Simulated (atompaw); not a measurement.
**Ni (Z = 28) PAW (atompaw): all-electron and pseudo phase curves**

```
Element                 : nickel
Generator               : atompaw 4.2.0.5
Type                    : PAW
Functional              : LDA (PW92)
Relativity              : scalar-relativistic
Frozen core             : [Ar]
Valence charge          : 10
Reference configuration : 3d8 4s2 4p0
Partial waves           : 4s (bound): rc 2.05 bohr; 4s channel at 2.3 Ry: rc 2.05 bohr; 4p (bound, empty): rc 2.70 bohr; 4p channel at 0.6 Ry: rc 2.70 bohr; 3d (bound): rc 1.20 bohr; 3d channel at 0.05 Ry: rc 1.20 bohr
Local potential         : vpsmatchnc scheme with l = 3 at 0 Ry, radius 2.45 bohr
Core correction         : smooth core density matched at 1.75 bohr
Augmentation charge     : sinc compensation charge, radius 2.10 bohr; PAW radius 2.70 bohr; waves and projectors: custom rrkj gramschmidtortho
```

The phase is arctan(r·u′/u) with u = r·R(r), unwrapped; energies in Ry, scanned from -3 to 5 Ry. A pole is an energy at which the radial function vanishes at the test radius. The pseudo phase is shifted by a multiple of π to meet the all-electron one at the reference energy, and phase errors are pseudo minus all-electron; the curves can meet again beyond the range given. Levels narrower than the energy grid can be missing from the lists of poles.

```csv
channel,radius (bohr),reference energy (Ry),"poles, all-electron","poles, pseudo",unbroken range about the reference energy with phases within 0.05 rad,phase error 1 Ry above the reference energy (rad)
s,2.71,-0.43,0.89,"0.89, 4.54",below 3.8,-0.000
p,2.71,-0.10,1.85,1.85,below 3.6,-0.000
d,2.71,-0.67,"-0.60, 3.60","-0.60, 3.63",the whole range,+0.000
```

Phases in the p channel:

| E (Ry) | all-electron | pseudo |
| --- | --- | --- |
| -3.00 | 1.341 | 1.341 |
| -2.52 | 1.317 | 1.316 |
| -2.04 | 1.282 | 1.282 |
| -1.56 | 1.230 | 1.230 |
| -1.08 | 1.141 | 1.141 |
| -0.60 | 0.951 | 0.951 |
| -0.12 | 0.367 | 0.367 |
| 0.36 | -0.824 | -0.824 |
| 0.84 | -1.300 | -1.300 |
| 1.32 | -1.471 | -1.471 |
| 1.80 | -1.563 | -1.563 |
| 2.28 | -1.628 | -1.630 |
| 2.76 | -1.686 | -1.692 |
| 3.24 | -1.751 | -1.769 |
| 3.72 | -1.841 | -1.907 |
| 4.20 | -2.006 | -2.385 |
| 4.68 | -2.444 | -4.091 |

Run time: the atompaw run behind this took 7.7 s (wall time) on one thread (processor not recorded).
